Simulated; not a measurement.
Results of a calculation; reference values are marked as such.
Species: Po I. Configuration: [Hg] 6p4 (the NIST ground configuration). Code: a radial shooting solver on a logarithmic mesh with Libxc functionals. Model: scalar-relativistic Kohn-Sham, PBEsol, spin-unpolarised, spherical densities, point nucleus.

Unscreened Slater integrals over Kohn-Sham orbitals (hartree).

| integral | value |
|---|---|
| F0(6p,6p) | 0.32175 |
| F2(6p,6p) | 0.17093 |
| F0(6p,6s) | 0.36524 |
| G1(6p,6s) | 0.21540 |
| F0(6p,5d) | 0.40421 |
| F2(6p,5d) | 0.11839 |
| G1(6p,5d) | 0.041957 |
| G3(6p,5d) | 0.035958 |
| F0(6p,5p) | 0.41335 |
| F2(6p,5p) | 0.090378 |
| G0(6p,5p) | 0.014470 |
| G2(6p,5p) | 0.019549 |
| F0(6s,6s) | 0.43891 |
| F0(6s,5d) | 0.52314 |
| G2(6s,5d) | 0.10284 |
| F0(6s,5p) | 0.54292 |
| G1(6s,5p) | 0.041300 |
| F0(5d,5d) | 0.76788 |
| F2(5d,5d) | 0.40281 |
| F4(5d,5d) | 0.27014 |
| F0(5d,5p) | 0.85174 |
| F2(5d,5p) | 0.43407 |
| G1(5d,5p) | 0.53212 |
| G3(5d,5p) | 0.33225 |
| F0(5p,5p) | 0.97595 |
| F2(5p,5p) | 0.52673 |

Derived for the open shells (J is the average intra-shell exchange parameter used in DFT+U). 6p: J = F2/5 = 0.03419 hartree.

Time and hardware: the run behind this needed 0.23 s on one thread (processor not recorded).
